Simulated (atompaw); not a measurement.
Logarithmic derivatives: Ge, PAW (atompaw)

- Element: Ge
- Generator: atompaw 4.2.0.5
- Type: PAW
- Functional: PBEsol
- Relativity: non-relativistic
- Frozen core: [Ar] 3d10
- Valence charge: 4
- Reference configuration: 4s1 4p3
- Partial waves: 4s (bound): rc 2.00 bohr; 4s channel at -0.05 Ry: rc 2.45 bohr; 4p (bound): rc 2.45 bohr; 4p channel at 2.55 Ry: rc 2.45 bohr; 4d channel at -0.05 Ry: rc 2.00 bohr; 4d channel at 2 Ry: rc 2.45 bohr
- Local potential: troulliermartins scheme with l = 3 at 0 Ry, radius 2.10 bohr
- Core correction: smooth core density matched at 2.45 bohr
- Augmentation charge: sinc compensation charge, radius 1.85 bohr; PAW radius 2.45 bohr; waves and projectors: custom rrkj vanderbiltortho

The phase is arctan(r·u′/u) with u = r·R(r), unwrapped; energies in Ry, scanned from -3 to 5 Ry. A pole is an energy at which the radial function vanishes at the test radius. The pseudo phase is shifted by a multiple of π to meet the all-electron one at the reference energy, and phase errors are pseudo minus all-electron; the curves can meet again beyond the range given. Levels narrower than the energy grid can be missing from the lists of poles.

Q: For each channel, where are the poles, and over which energies does the pseudopotential scatter like the atom?

A:

```csv
channel,radius (bohr),reference energy (Ry),"poles, all-electron","poles, pseudo",unbroken range about the reference energy with phases within 0.05 rad,phase error 1 Ry above the reference energy (rad)
s,2.47,-0.90,0.26,"0.26, 0.70",below 0.7,-0.000
p,2.47,-0.34,1.40,1.39,below 4.3,-0.001
d,2.47,-0.05,"-2.31, 3.47","0.14, 3.47",-2.1 to 0.1,-3.136
```

Phases in the s channel:

```csv
E (Ry),all-electron,pseudo
-3.00,1.253,1.252
-2.76,1.224,1.224
-2.52,1.187,1.187
-2.28,1.135,1.135
-2.04,1.060,1.060
-1.80,0.937,0.937
-1.56,0.712,0.712
-1.32,0.252,0.251
-1.08,-0.475,-0.475
-0.84,-1.000,-1.000
-0.60,-1.258,-1.258
-0.36,-1.397,-1.397
-0.12,-1.483,-1.483
0.12,-1.542,-1.542
0.36,-1.588,-1.588
0.60,-1.625,-1.627
0.84,-1.657,-4.796
1.08,-1.687,-4.827
1.32,-1.717,-4.856
1.56,-1.747,-4.885
1.80,-1.779,-4.916
2.04,-1.815,-4.950
2.28,-1.858,-4.990
2.52,-1.911,-5.037
2.76,-1.980,-5.098
3.00,-2.075,-5.177
3.24,-2.216,-5.289
3.48,-2.438,-5.455
3.72,-2.792,-5.710
3.96,-3.273,-6.090
4.20,-3.717,-6.540
4.44,-4.014,-6.918
4.68,-4.197,-7.170
4.92,-4.316,-7.333
```

Run time: the atompaw run behind this took 0.93 s on one thread (processor not recorded).
